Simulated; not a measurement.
Species: Ni7+. Configuration: [Ne] 3s2 3p(1/2: 1, 3/2: 4) 3d(3/2: 4, 5/2: 0) (not the ground configuration). Method: Dirac Kohn-Sham, relativistic LDA (MacDonald-Vosko exchange, VWN5 correlation), spin-unpolarised, spherical densities, finite nucleus; Fermi nuclear charge, rms radius 3.7757 fm; computed with a radial shooting solver on a logarithmic mesh with Libxc functionals.

Radial electron density D(r) = 4 pi r^2 rho(r):

```
   r/bohr * D(r) (the largest magnitude, 38.1, reaches the edge; | marks zero)
 0.002842 | *
 0.003179 |  *
 0.003585 |  *
 0.004009 |   *
 0.004485 |    *
 0.005056 |     *
 0.005656 |      *
 0.006377 |       *
 0.007132 |         *
 0.008042 |           *
 0.008995 |             *
  0.01006 |                *
  0.01134 |                   *
  0.01269 |                      *
  0.01431 |                         *
    0.016 |                             *
  0.01804 |                                *
  0.02018 |                                    *
  0.02257 |                                       *
  0.02545 |                                           *
  0.02846 |                                             *
  0.03209 |                                               *
   0.0359 |                                                *
  0.04047 |                                                *
  0.04527 |                                               *
  0.05063 |                                             *
  0.05709 |                                           *
  0.06386 |                                        *
    0.072 |                                       *
  0.08053 |                                      *
   0.0908 |                                      *
   0.1016 |                                        *
   0.1136 |                                            *
   0.1281 |                                                *
   0.1433 |                                                   *
   0.1615 |                                                      *
   0.1807 |                                                      *
   0.2037 |                                                   *
   0.2278 |                                              *
   0.2548 |                                       *
   0.2873 |                                *
   0.3214 |                          *
   0.3624 |                      *
   0.4053 |                     *
    0.457 |                      *
   0.5111 |                       *
   0.5717 |                         *
   0.6446 |                        *
    0.721 |                      *
   0.8129 |                  *
   0.9093 |             *
    1.025 |        *
    1.147 |     *
    1.283 |  *
    1.446 | *
    1.617 |*
    1.824 *
     2.04 *
      2.3 *
    2.572 *
```

D(r) has 3 maxima, at r = 0.0380, 0.171, 0.595 bohr, and minima at 0.0818, 0.405 bohr, inside which lie 2.11, 10.80 electrons.

Cost: the calculation behind this needed 0.07 s (wall time) on one thread (processor not recorded).
